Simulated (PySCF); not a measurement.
Order these species by their calculated properties.

Species are written as SMILES; each is one conformer at its optimised geometry, gas phase, non-relativistic unless stated; the electronic structure was computed with PySCF and density fitting.

The conformers computed, where there is a choice (atom-mapped SMILES and torsion angles):
- `[CH3:1][C:2]1([CH3:3])[CH2:4][C@@H:5]1[C:6](=[O:7])[Cl:8]`: C4–C5–C6–O7 -22°
- `[CH3:1][CH:2]([CH3:3])[O:4][SiH2:5][PH3+:6]`: C1–C2–O4–Si5 -39°, C2–O4–Si5–P6 172°
- `[CH2:1]=[CH:2][C:3]1=[CH:4][CH:5]=[C:6]([F:7])[SiH2:8]1`: C1–C2–C3–C4 180°
- `[CH2:1]=[CH:2][S:3][CH2:4][S@@:5]([CH3:6])=[O:7]`: C1–C2–S3–C4 2°, C2–S3–C4–S5 172°, S3–C4–S5–C6 65°
- `[CH2:1]=[C:2]([C+:3]([CH3:4])[CH3:5])[CH:6]([F:7])[F:8]`: C1–C2–C3–C4 -24°, C1–C2–C6–F7 -103°
- `[NH2:1][SiH2:2][CH2:3][C:4]([NH2:5])=[O:6]`: N1–Si2–C3–C4 -76°, Si2–C3–C4–N5 70°, H–N1–Si2–C3 -59°, H–N1–Si2–C3 168°, H–N5–C4–C3 -18°, H–N5–C4–C3 -172°
- `[CH3:1][CH2:2][C+:3]([CH3:4])/[C:5]([F:6])=[CH:7]/[F:8]`: C1–C2–C3–C4 -83°, C2–C3–C5–F6 -177°
- `[CH3:1][P@:2](=[O:3])([OH:4])[C:5]([F:6])([F:7])[F:8]`: C1–P2–C5–F6 172°, H–O4–P2–C1 145°

The conformers of `ClC[C@@H]1CC[C@H]2O[C@@H]12` aren't listed.

Question: Rank by static isotropic polarisability, highest first (PBE0/def2-SVPD at GFN2-xTB geometries).
A. `CC(Cl)Cl`
B. `CC1(C)C[C@@H]1C(=O)Cl`
C. `C(C1=CC=C([SiH2]1)F)=C`
D. `ClC[C@@H]1CC[C@H]2O[C@@H]12`
E. `CC(C)O[SiH2][PH3+]`

Answer: C (101.2 au), B (88.3 au), E (85.9 au), D (81.9 au), A (54.3 au).

Question: Rank by dipole moment, highest first (PBE0/def2-SVPD at GFN2-xTB geometries).
A. `C=CSC[S@@](C)=O`
B. `CC(Cl)Cl`
C. `CC1(C)C[C@@H]1C(=O)Cl`
D. `C=CC1=CC=C(F)[SiH2]1`

Answer: C (3.70 D), A (3.10 D), B (2.16 D), D (1.38 D).

Question: Rank by lowest triplet excitation (Tamm–Dancoff), lowest first (TDA PBE0/def2-SVPD at GFN2-xTB geometries).
A. `[C@@H]12[C@H](O2)CC[C@H]1CCl`
B. `CC(C)O[SiH2][PH3+]`
C. `C=CC1=CC=C(F)[SiH2]1`
D. `N[SiH2]CC(N)=O`
E. `CC(Cl)Cl`
F. `C=C([C+](C)C)C(F)F`
G. `CC1(C)C[C@@H]1C(=O)Cl`
H. `C=CSC[S@@](C)=O`

Answer: C (1.96 eV), F (2.83 eV), H (3.93 eV), G (4.68 eV), D (5.14 eV), B (5.67 eV), E (6.26 eV), A (6.63 eV).

Question: Give the two extremes of that set in kJ/mol.

Answer: `C=CC1=CC=C(F)[SiH2]1`: 189 kJ/mol; `ClC[C@@H]1CC[C@H]2O[C@@H]12`: 640 kJ/mol.

Question: Rank by HOMO energy, highest first (PBE0/def2-SVPD at GFN2-xTB geometries).
A. `N[SiH2]CC(N)=O`
B. `C=C([C+](C)C)C(F)F`
C. `CC(C)O[SiH2][PH3+]`
D. `ClC[C@@H]1CC[C@H]2O[C@@H]12`
E. `C=CC1=CC=C(F)[SiH2]1`
F. `C(Cl)(Cl)C`
G. `CC1(C)C[C@@H]1C(=O)Cl`

Answer: E (-6.15 eV), A (-7.17 eV), D (-7.89 eV), G (-8.33 eV), F (-8.70 eV), C (-12.52 eV), B (-14.23 eV).

Question: Rank by HOMO–LUMO gap, highest first (PBE0/def2-SVPD at GFN2-xTB geometries).
A. `CC(C)O[SiH2][PH3+]`
B. `N[SiH2]CC(N)=O`
C. `CC(Cl)Cl`
D. `ClC[C@@H]1CC[C@H]2O[C@@H]12`
E. `C=CC1=CC=C(F)[SiH2]1`
F. `C=C([C+](C)C)C(F)F`
G. `C=CSC[S@@](C)=O`

Answer: C (8.55 eV), D (8.25 eV), B (7.19 eV), A (7.05 eV), G (6.51 eV), F (5.30 eV), E (4.22 eV).

Question: Give the two extremes of that set in kcal/mol.

Answer: `C=CC1=CC=C(F)[SiH2]1`: 97 kcal/mol; `CC(Cl)Cl`: 197 kcal/mol.

Question: Rank by smallest rotational constant, lowest first (GFN2-xTB).
A. `CC[C+](C)/C(F)=C/F`
B. `CC1(C)C[C@@H]1C(=O)Cl`
C. `C[P@](=O)(O)C(F)(F)F`
D. `C=CSC[S@](=O)C`
E. `N[SiH2]CC(N)=O`
F. `C=C([C+](C)C)C(F)F`
G. `CC(Cl)Cl`

Answer: D (0.807 GHz), B (0.957 GHz), A (1.025 GHz), F (1.308 GHz), C (1.394 GHz), E (1.499 GHz), G (2.289 GHz).

Question: By how much do the two ends of that ranking differ?

Answer: By 1.482 GHz, between `CC(Cl)Cl` and `C=CSC[S@@](C)=O`.

Cost: 10 timed runs behind this (inputs of 8 to 18 atoms) took 12 s to 1.7 min of wall time each (median 44 s), on one thread of various AMD EPYC and Arm Neoverse processors (where recorded). Some hosts were shared with other jobs, which can slow a run.
